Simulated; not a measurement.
The same ligand exchange along the group Mg, Zn, Cd.

Calculated with an electronic-structure code (gas phase, PBE0-D4/def2-TZVP geometries, no zero-point term in ΔE). CCSD(T)/CBS adds triple-zeta CCSD(T) − MP2 to the extrapolated MP2 energy (def2 sets, frozen cores). This one scheme is used for every species. Functionals use def2-TZVPP. Elements past krypton have def2 core potentials. For Cd, Mg outer-core shells are correlated without core-valence functions, which leaves a few kJ/mol of doubt a bond. Scalar relativity is left out up to krypton. Each species was taken in one conformer, which may not be the lowest.

| reaction | B2PLYP (kJ/mol) | CCSD(T)/CBS(def2) (kJ/mol) |
| --- | --- | --- |
| `C[O][Mg][NH2]` + HCl → `C[O][Mg][Cl]` + NH₃ | -146 | -146 |
| `C[O][Zn][NH2]` + HCl → `C[O][Zn][Cl]` + NH₃ | -114 | -119 |
| `C[O][Cd][NH2]` + HCl → `C[O][Cd][Cl]` + NH₃ | -127 | -131 |

Largest T1 diagnostic: 0.016, for `C[O][Zn][NH2]`.

Wall-clock times of runs on species here: PBE0-D4/def2-TZVP vibrational analysis (8 runs), 1.5 s to 1.8 min each. They ran on 2 to 4 threads of various AMD EPYC, Arm Neoverse and Intel Xeon processors (where recorded). Some shared hosts; development build.
